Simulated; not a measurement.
Consider the redistribution: `FB(F)N([SiH3])[SiH3]` + `C=C[CH2][Al]([Cl])[Cl]` → `C=CCB(F)F` + `[SiH3][N]([SiH3])[Al]([Cl])[Cl]`.

Computed with an electronic-structure code on PBE0-D4/def2-TZVP structures; ΔE is electronic, products minus reactants. CCSD(T)/CBS is the MP2 limit (def2-TZVPP, def2-QZVPP) plus CCSD(T) − MP2 in def2-TZVPP, frozen cores. Functionals use def2-TZVPP. HSE06 is defined as in plane-wave codes. One conformer a species, not always the lowest.

```csv
level,ΔE (kJ/mol)
HSE06-D4,7.2
B2PLYP,-2.7
```

What does CCSD(T)/CBS give? (Best estimate.)

Computed: -3.1 kJ/mol. The listed levels differ from it by 10.3, 0.4 kJ/mol.

Largest T1 diagnostic among the species: 0.012.

Leaving LDA and LC-ωPBE aside and taking each functional with its dispersion term where it has one, the values, not all of them listed here, spread over 13.1 kJ/mol, from BHLYP-D4 to r2SCAN-D4. LDA lies +10.0 kJ/mol from PBE without D4. In def2-TZVPP, CCSD(T) changes the Hartree–Fock value by +8.9 kJ/mol (the triples alone add +2.4 kJ/mol) and MP2 changes it by +12.4 kJ/mol.

CCSD(T)/CBS has its own doubt, a few kJ/mol and more with outer-core shells, so smaller differences from it don't rank the levels.

Wall-clock times of runs on species here (11 to 12 atoms): LC-wPBE/def2-TZVPP single point (4 runs), 1.3 to 6 s each; CCSD(T)/def2-TZVPP single point (4 runs), 83 s to 16 min each. They ran on 4 threads of various AMD EPYC and Arm Neoverse processors. The hosts were shared, so the times are rough. The program was a development build.
